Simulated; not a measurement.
CH5GeNSi (`[GeH3][C]1=N[SiH2]1`). The species carries charge 0 and has multiplicity 1. The structure was optimised at the PBE0-D4/def2-TZVP level.

```xyz
9

Ge    0.836   -0.752    1.330
C    -0.214    0.220   -0.003
N    -1.095    1.134    0.112
Si   -0.828    0.721   -1.617
H     2.319   -0.504    1.021
H     0.521   -2.245    1.167
H     0.475   -0.261    2.738
H    -1.899   -0.025   -2.304
H    -0.114    1.713   -2.443
```

(1) What is the dipole moment at B3LYP/def2-TZVPP? (Estimate.)

(2) And with PBE, r2SCAN, ωB97M-V? (Best estimate.)

(3) Give the Mulliken charges with B3LYP, r2SCAN, PBE in def2-TZVPP. (An estimate is asked.)

Answers

(1) Computed: 1.74 D, with components (1.01, -1.11, -0.88) D in this frame, pointing from negative to positive charge.

(2) The program gave: PBE 1.60 D, r2SCAN 1.65 D, ωB97M-V 1.80 D.

(3) The program gave:
```json
{"atom": "Ge1", "B3LYP": "0.15", "r2SCAN": "0.15", "PBE": "0.13"}
{"atom": "C2", "B3LYP": "-0.07", "r2SCAN": "-0.09", "PBE": "-0.05"}
{"atom": "N3", "B3LYP": "-0.26", "r2SCAN": "-0.28", "PBE": "-0.19"}
{"atom": "Si4", "B3LYP": "0.29", "r2SCAN": "0.35", "PBE": "0.21"}
{"atom": "H5", "B3LYP": "0.00", "r2SCAN": "0.00", "PBE": "0.00"}
{"atom": "H6", "B3LYP": "0.00", "r2SCAN": "0.00", "PBE": "0.00"}
{"atom": "H7", "B3LYP": "0.00", "r2SCAN": "0.00", "PBE": "0.00"}
{"atom": "H8", "B3LYP": "-0.06", "r2SCAN": "-0.06", "PBE": "-0.05"}
{"atom": "H9", "B3LYP": "-0.06", "r2SCAN": "-0.06", "PBE": "-0.05"}
```

B3LYP here is the variant with VWN-RPA as its local correlation; programs differ in this.

Wall times of runs on this molecule (9 atoms): PBE0-D4/def2-TZVPP single point, 4 s; B97M-V/def2-TZVPP single point, 8 s; wB97M-V/def2-TZVPP single point, 12 s; PBE0-D4/def2-TZVP relaxation, 44 s; PBE0-D4/def2-TZVP vibrational analysis, 2.6 min. They ran on 4 threads (processor not recorded). The program was a development build.
